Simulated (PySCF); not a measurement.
Shieldings and the share of exact exchange

Molecule: SMILES C#CB(C)OC, C₄H₇BO.

Atoms are numbered as in `[CH:1]#[C:2][B:3]([CH3:4])[O:5][CH3:6]`. Each H is labelled by its parent atom.

GIAO shieldings (ppm, equivalent atoms averaged) in PySCF on the PBE0-D3(BJ)/def2-SVP geometry, basis pcSseg-1, gas phase, non-relativistic:

```tsv
functional	exact exchange (%)	σ(C2)	σ(C6)	σ(B3)	σ(O5)
BLYP	0	87.8	114.9	55.0	132.7
BP86	0	91.0	119.2	58.2	136.1
PBE	0	90.9	119.9	57.6	133.5
B3LYP	20	91.2	120.3	58.1	150.7
PBE0	25	95.3	126.1	61.4	155.9
BHandHLYP	50	96.5	127.4	63.2	175.2
HF	100	107.0	138.3	73.5	210.8
```

Q: Fit each shielding as a line in the percentage of exact exchange.

A: σ(C2) = 89.6 + 0.17 x (rms 1.5 ppm); σ(C6) = 118.1 + 0.20 x (rms 2.0 ppm); σ(B3) = 56.5 + 0.16 x (rms 1.3 ppm); σ(O5) = 134.9 + 0.77 x (rms 1.5 ppm). The functionals also differ in their semilocal parts, which the line can't hold; Hartree–Fock has no correlation at all.

Q: What does the line predict for mPW1PW91 (25 %), and what does the run give?

A: σ(C2): 93.8 predicted, 94.9 computed; σ(C6): 123.1 predicted, 125.1 computed; σ(B3): 60.5 predicted, 61.5 computed; σ(O5): 154.2 predicted, 156.3 computed ppm.

Run times: 8 timed runs behind this (inputs of 13 atoms) took 5.3 to 18 s of wall time each (median 11 s), on one thread of Arm Neoverse V1. Among them: HF/pcSseg-1 NMR shielding, 5.3 s; PBE0/pcSseg-1 NMR shielding, 11 s; BP86/pcSseg-1 NMR shielding, 17 s; PBE/pcSseg-1 NMR shielding, 18 s. Each time covers all that its run computed. The hosts were shared, so the times are rough.
